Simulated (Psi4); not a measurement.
Intermolecular potential of C2H4 ··· CHF3 (SMILES C=C and FC(F)F), singlet. Monomers: optimised at B3LYP-D3(BJ) (def2-TZVP), held rigid. Orientation: a higher rigid-body minimum at GFN2-xTB. The monomers approach along the line of their centres of mass (distance R); nothing else relaxes.

Geometry at R = 3.23 Å (first 6 atoms: monomer A):
```
11

C     -0.6614     0.0331    -0.0043
C      0.6615    -0.0331     0.0043
H     -1.1847     0.9813     0.0218
H     -1.2763    -0.8582    -0.0378
H      1.1847    -0.9813    -0.0218
H      1.2763     0.8582     0.0378
F      1.1151    -1.1177     3.0359
C     -0.1057    -0.8217     3.5028
F     -1.0055    -1.5660     2.8452
F     -0.3556     0.4701     3.2487
H     -0.1610    -1.0168     4.5739
```

Computed with: PBE/def2-TZVP, counterpoise-corrected (Psi4); PBE-D3(BJ)/def2-TZVP, counterpoise-corrected (Psi4); SAPT0/jun-cc-pVDZ, frozen core (Psi4).

Interaction energies in kJ/mol; the last columns give the difference from SAPT0:

| R / Å | PBE/def2-TZVP | PBE-D3(BJ)/def2-TZVP | SAPT0/jun-cc-pVDZ | PBE/def2-TZVP − SAPT0/jun-cc-pVDZ | PBE-D3(BJ)/def2-TZVP − SAPT0/jun-cc-pVDZ |
|---|---|---|---|---|---|
| 2.60 | 41.41 | 34.11 | 38.29 | 3.12 | -4.18 |
| 2.86 | 16.65 | 10.51 | 14.26 | 2.39 | -3.75 |
| 3.02 | 9.15 | 3.74 | 7.27 | 1.88 | -3.52 |
| 3.23 | 3.86 | -0.62 | 2.53 | 1.33 | -3.15 |
| 3.40 | 1.69 | -2.10 | 0.70 | 0.99 | -2.80 |
| 3.65 | 0.25 | -2.66 | -0.40 | 0.65 | -2.26 |
| 3.97 | -0.25 | -2.27 | -0.65 | 0.40 | -1.63 |
| 4.21 | -0.25 | -1.78 | -0.54 | 0.29 | -1.24 |
| 4.71 | -0.03 | -0.90 | -0.21 | 0.18 | -0.68 |
| 5.45 | 0.18 | -0.22 | 0.06 | 0.11 | -0.28 |
| 6.39 | 0.17 | 0.01 | 0.14 | 0.04 | -0.12 |
| 7.73 | 0.11 | 0.05 | 0.12 | -0.01 | -0.06 |

PBE/def2-TZVP is furthest from SAPT0/jun-cc-pVDZ at 2.60 (3.12 kJ/mol, above); its mean absolute difference over the points is 0.95 kJ/mol.

PBE-D3(BJ)/def2-TZVP is furthest from SAPT0/jun-cc-pVDZ at 2.60 (-4.18 kJ/mol, below); its mean absolute difference over the points is 1.97 kJ/mol.
